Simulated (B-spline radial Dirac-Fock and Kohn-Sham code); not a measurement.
Binding energies of Sg⁸⁵⁺

System: Sg⁸⁵⁺ in the configuration 1s2 2s2 2p6 3s2 3p6 3d3 (predicted ground configuration); nuclear rms radius 5.9666 fm (A = 269).

Input of the calculation (task.json; shells as n, l, electrons):

```json
{"items": [{
  "Z": 106,
  "q": 85,
  "cfg": [[1, 0, 2], [2, 0, 2], [2, 1, 6], [3, 0, 2], [3, 1, 6], [3, 2, 3]],
  "A": 269,
  "rrms": 5.9666,
  "do": ["binding"]
}]}
```

Command: `python xray_run.py task.json out`

Method: relaxed Dirac-Fock hole states (ΔSCF) with Breit and QED corrections and a finite nucleus. Computed with a radial B-spline solver. Correlation and solid-state effects are left out. Energies are counted from the vacuum level.

All terms are in eV, carry their sign (relaxation lowers the binding energy) and add up to the binding energy; ⟨r⟩ is the mean radius of the orbital in the initial state.

```
subshell  −ε (Koopmans)  relaxation    Breit      QED  binding energy  ⟨r⟩ (bohr)
       K       173851.9      -54.34  -797.72  -430.32        172569.5       0.011
      L1        40614.5      -14.28  -107.41   -79.99         40412.8       0.044
      L2        39657.5      -19.31  -176.13   -13.63         39448.4       0.035
      L3        31582.5      -12.74   -78.81   -12.32         31478.7       0.047
      M1        15573.8       -2.00   -26.31   -20.27         15525.3       0.113
      M2        15171.0       -2.67   -42.57    -4.35         15121.4       0.105
      M3        13037.6       -1.66   -18.90    -4.26         13012.8       0.124
    M4,5        12324.4       -2.22   -12.57     0.12         12309.8       0.110
```

For the deepest level, K (1s), the Breit terms make up -0.462 % of the binding energy, QED -0.249 % and orbital relaxation -0.031 %.

Going to the tabulated ground configuration of the next ion removes an electron from M4,5 (3d), computed at 12309.8 eV. NIST lists 12540 ± 220 eV as the ionisation energy of this species (theoretical), +230.23 eV from the computed value. Where a p, d or f shell is open in either ion the computed value averages over both j values and all terms, while the table refers to the lowest levels; that difference holds spin-orbit splitting (largest in heavy or highly charged ions), term energies where several electrons share open shells, and correlation, and it can reach 10 % or more.
